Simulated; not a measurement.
Reactions of CH$_{7}$NOSSi (`C[Si](N)(O)S`).

Gas-phase electronic energies from the program, PBE0-D4/def2-TZVP geometries. CCSD(T)/CBS adds triple-zeta CCSD(T) − MP2 to the extrapolated MP2 energy (def2 sets, frozen cores). This one scheme is used for every species. DFT in def2-TZVPP. For Br outer-core shells are correlated without core-valence functions, which leaves a few kJ/mol of doubt a bond. Scalar relativity is left out up to krypton. Each species was taken in one conformer, which may not be the lowest.

```json
{"reaction": "`C[Si](N)(O)S` → `NO` + `C[Si]S`", "r2SCAN-D4 (kcal/mol)": "138.0", "PBE-D4 (kcal/mol)": "127.3", "PBE0-D4 (kcal/mol)": "134.1", "MP2/CBS(def2) (kcal/mol)": "145.0"}
{"reaction": "`C[Si](N)(O)S` → CH₃NH₂ + `O[Si]S`", "r2SCAN-D4 (kcal/mol)": "74.5", "PBE-D4 (kcal/mol)": "66.7", "PBE0-D4 (kcal/mol)": "71.9", "MP2/CBS(def2) (kcal/mol)": "77.1"}
{"reaction": "`C[Si](N)(O)S` + NH₃ → `C[Si](N)(N)S` + H₂O", "r2SCAN-D4 (kcal/mol)": "10.7", "PBE-D4 (kcal/mol)": "9.7", "PBE0-D4 (kcal/mol)": "9.6", "MP2/CBS(def2) (kcal/mol)": "9.3"}
{"reaction": "`C[Si](N)(O)S` + `CCOC(=O)CC` → `CCCC(=O)OCC` + `N[SiH](O)S`", "r2SCAN-D4 (kcal/mol)": "12.5", "PBE-D4 (kcal/mol)": "11.9", "PBE0-D4 (kcal/mol)": "12.0", "MP2/CBS(def2) (kcal/mol)": "12.0"}
{"reaction": "`C[Si](N)(O)S` + CH₃OH → `CO[Si](C)(N)O` + H₂S", "r2SCAN-D4 (kcal/mol)": "-11.7", "PBE-D4 (kcal/mol)": "-9.2", "PBE0-D4 (kcal/mol)": "-10.0", "MP2/CBS(def2) (kcal/mol)": "-11.1"}
{"reaction": "`C[Si](N)(O)S` → `OCN[SiH2]S`", "r2SCAN-D4 (kcal/mol)": "60.2", "PBE-D4 (kcal/mol)": "55.9", "PBE0-D4 (kcal/mol)": "57.7", "MP2/CBS(def2) (kcal/mol)": "63.2"}
{"reaction": "`C[Si](N)(O)S` + HCl → `N[Si](O)(S)Cl` + CH₄", "r2SCAN-D4 (kcal/mol)": "-27.4", "PBE-D4 (kcal/mol)": "-26.2", "PBE0-D4 (kcal/mol)": "-26.5", "MP2/CBS(def2) (kcal/mol)": "-27.5"}
{"reaction": "`C[Si](N)(O)S` + HBr → `C[Si](N)(O)Br` + H₂S", "r2SCAN-D4 (kcal/mol)": "-11.5", "PBE-D4 (kcal/mol)": "-10.6", "PBE0-D4 (kcal/mol)": "-11.1", "MP2/CBS(def2) (kcal/mol)": "-12.1"}
{"reaction": "`C[Si](N)(O)S` → `NC(O)[SiH2]S`", "r2SCAN-D4 (kcal/mol)": "78.1", "PBE-D4 (kcal/mol)": "72.0", "PBE0-D4 (kcal/mol)": "75.0", "MP2/CBS(def2) (kcal/mol)": "82.2"}
{"reaction": "`C[Si](N)(O)S` → `C[Si]O` + `NS`", "r2SCAN-D4 (kcal/mol)": "105.3", "PBE-D4 (kcal/mol)": "97.0", "PBE0-D4 (kcal/mol)": "102.3", "MP2/CBS(def2) (kcal/mol)": "108.0"}
```

(1) Give the CCSD(T)/CBS values in the same order. (Best estimate.)

Largest T1 diagnostic: 0.015, for `O[Si]S`.

Results:

(1) The program gave: 137.2, 72.1, 9.7, 11.6, -12.1, 60.5, -26.1, -11.6, 79.0, 102.0 kcal/mol.

Wall-clock times of runs on species here (2 to 20 atoms): PBE0-D4/def2-TZVPP single point (23 runs), 0.2 to 8.5 s each on 2 to 4 threads, plus one NVIDIA H100 GPU for 3 of the runs; r2SCAN-D4/def2-TZVPP single point (23 runs), 0.45 to 15 s each on 2 to 4 threads, plus one NVIDIA H100 GPU for 3 of the runs; CCSD(T)/def2-TZVPP single point (23 runs), 0.25 s to 3.3 min each on 2 to 4 threads, plus one NVIDIA H100 GPU for 4 of the runs; PBE0-D4/def2-TZVP vibrational analysis (18 runs), 0.8 s to 4.3 min each on 2 to 4 threads. They ran on various AMD EPYC and Arm Neoverse processors (where recorded). Some hosts and some GPUs were shared, and the program was a development build.
